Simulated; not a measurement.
All-electron atom: the zirconium ion Zr29+ in [He] 2s2 2p5.75 3s1 4f0.25 (fractional occupations, a model configuration).

Calculated with a radial shooting solver on a logarithmic mesh with Libxc functionals: Dirac Kohn-Sham, OLYP, spin-unpolarised, spherical densities, point nucleus; open shells fill j = l - 1/2 first.

Energy parts (eV):
total: -80301.837
kinetic: 83433.108
electron-nucleus: -173134.286
Hartree: 11237.002
exchange-correlation: -1837.660

Orbitals (lengths in bohr, moments of r in powers of bohr):
| orbital | occ. | eigenvalue (eV) | <1/r> | <r^4> | small-component weight |
|---|---|---|---|---|---|
| 1s1/2 | 2 | -19385.38 | 41.28 | 8.832e-06 | 2.12e-02 |
| 2s1/2 | 2 | -3935.632 | 9.551 | 0.001490 | 4.50e-03 |
| 2p1/2 | 2 | -3749.616 | 9.494 | 0.0009777 | 4.47e-03 |
| 2p3/2 | 3.75 | -3659.701 | 9.091 | 0.001075 | 4.34e-03 |
| 3s1/2 | 1 | -1562.872 | 3.857 | 0.04213 | 1.68e-03 |
| 4f5/2 | 0.25 | -745.5113 | 1.886 | 0.2374 | 7.54e-04 |
| 4f7/2 | 0 | -744.7036 | 1.882 | 0.2388 | 7.53e-04 |

The highest occupied level is 4f5/2 at -745.51 eV. The density falls to 0.001 e/bohr^3 at r = 1.19 bohr. Summed over all electrons, <r^2> = 0.4663 bohr^2, which gives a Langevin (diamagnetic) susceptibility term of -0.369 x 10^-6 cm^3/mol.

Time and hardware: the calculation behind this took 0.06 s of wall time on one thread (processor not recorded).
